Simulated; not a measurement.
Input (r2SCAN/def2-TZVPD):

Input:
```yaml
crystal:
  periodic: [false, false, false]
  atoms:
    - {symbol: C, position_ang: [-1.79943925, -0.19554981, -0.30553247]}
    - {symbol: C, position_ang: [-0.51248260, -0.03502748, 0.50256221]}
    - {symbol: C, position_ang: [0.78164241, 0.06731417, -0.37023331]}
    - {symbol: O, position_ang: [1.90548821, 0.20653768, 0.30822573]}
    - {symbol: H, position_ang: [-1.75734433, -1.09873935, -0.92416679]}
    - {symbol: H, position_ang: [-1.93721244, 0.65229267, -0.98554235]}
    - {symbol: H, position_ang: [-2.69584437, -0.26564432, 0.32170343]}
    - {symbol: H, position_ang: [-0.55987408, 0.86668066, 1.12501284]}
    - {symbol: H, position_ang: [-0.38022345, -0.88223410, 1.18631418]}
    - {symbol: H, position_ang: [0.54328338, 0.91190750, -1.10595370]}
    - {symbol: H, position_ang: [0.72498623, -0.85698583, -1.04395209]}
basis:
  gaussian:
    orbitals: def2-TZVPD
hamiltonian:
  xc: {name: r2SCAN}
total_charge: -1
output: {forces: true}
```

Output:

```
Functional definition: r2SCAN
integrals: 0.10 GiB planned
1063 factors; their error is unknown
mean field: 0.99 GiB planned
mean field evaluation 1: about -5264.5929 eV, gradient 5.2e1 eV
mean field evaluation 2: about -5139.0586 eV, gradient 1.7e2 eV
mean field evaluation 4: about -5270.3992 eV, gradient 1.2e1 eV
mean field evaluation 8: about -5270.9232 eV, gradient 1.3e-1 eV
mean field evaluation 16: about -5270.8867 eV, gradient 9.5e-3 eV
mean field -5270.88668425 eV, -193.7015129108 hartree, gradient 4.3e-5 eV, S^2 0.000000; 0 other end points of the search recorded, 0 dependent functions left out
the calculation of the forces begins
reference -5270.88670016 eV, -193.7015134954 hartree; 17, 17 occupied and 197, 197 virtual orbitals, 1063 factors
Total energy: -5270.88670016 eV, -193.7015134954 hartree
Atom 0 at    -1.799439    -0.195550    -0.305532 Å, force     0.086899     0.010431     0.042913 eV/Å
Atom 1 at    -0.512483    -0.035027     0.502562 Å, force    -0.013450    -0.005194    -0.108755 eV/Å
Atom 2 at     0.781642     0.067314    -0.370233 Å, force    -0.263737    -0.028109    -0.029034 eV/Å
Atom 3 at     1.905488     0.206538     0.308226 Å, force     0.153009     0.017840     0.060554 eV/Å
Atom 4 at    -1.757344    -1.098739    -0.924167 Å, force     0.011247    -0.036200    -0.023030 eV/Å
Atom 5 at    -1.937212     0.652293    -0.985542 Å, force     0.003826     0.036045    -0.025562 eV/Å
Atom 6 at    -2.695844    -0.265644     0.321703 Å, force    -0.018124    -0.001075     0.022451 eV/Å
Atom 7 at    -0.559874     0.866681     1.125013 Å, force    -0.004161     0.049140     0.037988 eV/Å
Atom 8 at    -0.380223    -0.882234     1.186314 Å, force     0.005634    -0.046209     0.041330 eV/Å
Atom 9 at     0.543283     0.911907    -1.105954 Å, force     0.015591     0.039013    -0.010737 eV/Å
Atom 10 at     0.724986    -0.856986    -1.043952 Å, force     0.023264    -0.035682    -0.008119 eV/Å
Dipole moment:    -1.298775    -0.137589    -0.119164 e Å
```

It need not be the lowest isomer of its formula. Whether it binds its extra electron was not tested at this geometry.
